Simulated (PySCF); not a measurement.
Si(F)(Me)2(NH2) (C2H8FNSi), SMILES C[Si](C)(F)N. Heavy atoms are numbered as in [CH3:1][Si:2]([CH3:3])([NH2:4])[F:5]. Hydrogens are named by the atom that carries them.

Coordinates come from a ωB97X-D3(BJ)/def2-SVP optimisation. This is a generated structure with no PubChem entry under its InChIKey; it may be hypothetical. The values are those of a single conformer.

Computed with ωB97X/def2-TZVP run with PySCF.

ESP charges are fitted to the potential on shells at 1.4 to 2.0 van der Waals radii. Atomic charges (e), one atom of each kind:

| atom | ESP fit | IAO | meta-Löwdin | Mulliken | Löwdin |
|---|---|---|---|---|---|
| C1 (CH3) | -0.76 | -0.76 | -0.62 | -0.50 | -0.43 |
| Si2 | 1.26 | 1.48 | 1.29 | 0.74 | 0.03 |
| N4 (NH2) | -1.20 | -0.87 | -0.75 | -0.65 | -0.24 |
| F5 | ? | -0.57 | -0.54 | -0.35 | -0.03 |
| H on C1 | ? | 0.16 | 0.13 | 0.13 | 0.13 |
| H on N4 | ? | 0.27 | 0.24 | 0.24 | 0.16 |

**Question.** Some entries are withheld; supply them. (Estimate from the structure and the level; the computed values follow.)

**Answer.** 
- F5, ESP fit: -0.44
- H on C1, ESP fit: 0.17
- H on N4, ESP fit: 0.42

**Question.** Give the Mayer and Wiberg (Löwdin basis) orders of the bonds. (An estimate is asked for; the answer gives what the named calculation found.)

**Answer.** 
```tsv
bond	Mayer	Wiberg
C1–Si2	0.99	1.17
Si2–C3	0.99	1.17
Si2–N4	1.13	1.50
Si2–F5	1.06	1.60
```
